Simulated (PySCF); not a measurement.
Job file and geometry (Å, from GFN2-xTB) of an NMR shielding run on `C=COCCCC`, C₆H₁₂O, GIAO PBE0/pcSseg-1 NMR shielding, non-relativistic, gas phase (PySCF); density fitting, a coarse starting grid and PySCF grid level 2 are the driver's defaults:

```
{"job": {"kind": "nmr", "xc": "PBE0", "basis": "pcSseg-1"}, "charge": 0, "multiplicity": 1}
C      3.512821     0.087925    -0.180480
C      2.863428    -0.839039     0.506511
O      1.533163    -0.973630     0.700870
C      0.680610    -0.015193     0.105505
C     -0.757197    -0.371419     0.464045
C     -1.752802     0.614425    -0.139892
C     -3.189370     0.254289     0.217335
H      3.024580     0.893424    -0.697976
H      4.583995     0.057541    -0.241595
H      3.383221    -1.639222     1.017358
H      0.814725    -0.021581    -0.985334
H      0.929003     0.988694     0.477447
H     -0.966088    -1.380346     0.104327
H     -0.853112    -0.379969     1.551076
H     -1.530236     1.620538     0.222589
H     -1.640171     0.621090    -1.226273
H     -3.881802     0.968393    -0.222216
H     -3.437363    -0.737864    -0.152859
H     -3.327207     0.261195     1.296128
```

Q: What does the program print?

A: 
```
coarse grid: 15048 points
cycle   1  E = -310.5212168379  dE =  7.107e-01  |g| = 5.672e-01  |ddm| = 3.647e+00
cycle   2  E = -310.4936912057  dE =  2.753e-02  |g| = 6.995e-01  |ddm| = 9.785e-01
cycle   3  E = -310.5908211505  dE = -9.713e-02  |g| = 9.817e-02  |ddm| = 5.664e-01
cycle   4  E = -310.5923247061  dE = -1.504e-03  |g| = 3.946e-02  |ddm| = 8.324e-02
cycle   5  E = -310.5926359522  dE = -3.112e-04  |g| = 1.279e-02  |ddm| = 3.883e-02
cycle   6  E = -310.5926751352  dE = -3.918e-05  |g| = 3.295e-03  |ddm| = 1.266e-02
cycle   7  E = -310.5926776698  dE = -2.535e-06  |g| = 6.312e-04  |ddm| = 2.680e-03
final grid: 142920 points
cycle   8  E = -310.6473443447  dE = -4.768e-05  |g| = 1.269e-02  |ddm| = 3.604e-02
cycle   9  E = -310.6473128867  dE =  3.146e-05  |g| = 1.828e-02  |ddm| = 1.983e-02
cycle  10  E = -310.6473769499  dE = -6.406e-05  |g| = 2.503e-03  |ddm| = 1.265e-02
cycle  11  E = -310.6473783869  dE = -1.437e-06  |g| = 2.753e-04  |ddm| = 2.359e-03
cycle  12  E = -310.6473783993  dE = -1.244e-08  |g| = 1.625e-04  |ddm| = 3.122e-04
cycle  13  E = -310.6473784056  dE = -6.273e-09  |g| = 2.816e-05  |ddm| = 1.271e-04
cycle  14  E = -310.6473784058  dE = -1.744e-10  |g| = 9.093e-06  |ddm| = 2.906e-05
converged SCF energy = -310.6473784058

GIAO shielding tensors (ppm)
atom      isotropic    diamagn.    paramagn.     s11        s22        s33       span
  0 C      100.303     258.565    -158.262      9.152    116.664    175.093    165.940
  1 C       26.701     245.970    -219.269    -82.483     57.991    104.595    187.078
  2 O      191.694     399.099    -207.404     79.710    223.489    271.884    192.174
  3 C      116.697     251.602    -134.906     93.020     99.914    157.156     64.136
  4 C      150.512     249.385     -98.873    128.217    150.964    172.355     44.138
  5 C      164.215     248.747     -84.532    156.171    164.142    172.333     16.162
  6 C      170.043     244.214     -74.171    159.034    163.557    187.538     28.504
  7 H       27.680      34.279      -6.599     25.237     25.536     32.268      7.032
  8 H       27.600      27.319       0.281     26.189     26.249     30.361      4.172
  9 H       24.933      27.981      -3.048     21.450     25.936     27.414      5.964
 10 H       28.117      35.296      -7.179     24.034     29.678     30.639      6.604
 11 H       28.114      35.055      -6.941     24.026     29.691     30.625      6.599
 12 H       29.990      33.445      -3.455     25.665     30.402     33.904      8.239
 13 H       29.988      33.287      -3.299     25.670     30.390     33.905      8.235
 14 H       30.481      32.430      -1.949     25.396     30.368     35.680     10.284
 15 H       30.486      32.639      -2.154     25.398     30.382     35.678     10.280
 16 H       30.377      26.818       3.559     25.666     27.681     37.786     12.120
 17 H       30.681      28.533       2.147     26.513     28.855     36.674     10.161
 18 H       30.680      28.371       2.309     26.513     28.855     36.674     10.161
```

Q: Turn these shieldings into chemical shifts. References, each an isolated molecule treated in the same way: ¹³C (186.93 ppm) and ¹H (31.72 ppm) vs TMS; H2O for ¹⁷O (336.08 ppm).

A: Averaging equivalent atoms: C 1: 160.2; C 0: 86.6; C 3: 70.2; C 4: 36.4; C 5: 22.7; C 6: 16.9; O 2: 144.4; H 9: 6.78; H 8: 4.12; H 7: 4.04; H 10/11: 3.60; H 12/13: 1.73; H 14/15: 1.23; H 16/17/18: 1.14 ppm. Experimental scales use liquid or dissolved standards, which lie at an offset from isolated H2O (liquid H2O: subtract about 36 ppm).

Size and cost of the density-fitted run: 179 basis functions, about 23 core-seconds.
